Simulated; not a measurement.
Candidate structures and what became of them. B2(CH3)4. Multiplicity 1 throughout.

Method: PBE-D3(BJ)/def2-TZVP, restricted as run.

|  | start | first stationary point | final structure | point group | ΔE (kcal/mol) |
|---|---|---|---|---|---|
| A | two intended bridges, planar ring | saddle of order 3 (C2h; mode on H/B) | three-dimensional, 17 bonds (2 B with 3 neighbours, 4 C with 4 neighbours) CB(C)B(C)C | D2 | 0.0 |
| B | two intended bridges, folded | minimum | three-dimensional, 17 bonds (2 B with 3 neighbours, 4 C with 4 neighbours) CB(C)B(C)C | D2 | 0.0 |
| C | two monomers face to face | minimum | three-dimensional, 17 bonds (2 B with 3 neighbours, 4 C with 4 neighbours) CB(C)B(C)C | D2 | 0.0 |
| D | trans-bent | saddle of order 1 or more (C2h; mode on H; against the end: B–B 1.76 against 1.67 Å; C–B–B–C torsions 5/180° against 82/98°) | network as at the start; three-dimensional, 17 bonds (2 B with 3 neighbours, 4 C with 4 neighbours) CB(C)B(C)C | D2 | 0.0 |
| E | direct bond, ends eclipsed | saddle of order 3 (C2h; mode on H; against the end: B–B 1.76 against 1.67 Å; C–B–B–C torsions 0/180° against 82/98°) | network as at the start; three-dimensional, 17 bonds (2 B with 3 neighbours, 4 C with 4 neighbours) CB(C)B(C)C | D2 | 0.0 |

A symmetric start tends to keep its symmetry and may stop on a saddle point; such points were followed down their imaginary modes. ΔE is the electronic energy of the final structure above the lowest one found. Bonds are judged by distance (1.2 times the sum of covalent radii, 1.32 for bridging hydrogen, 1.5 where pieces are held stiffly; atoms across a flat four-ring of two O, N, S or halogen bridges, and doubly bridged s-block atoms, are not joined). An optimiser finds the nearest stationary point, so a lower structure may exist.
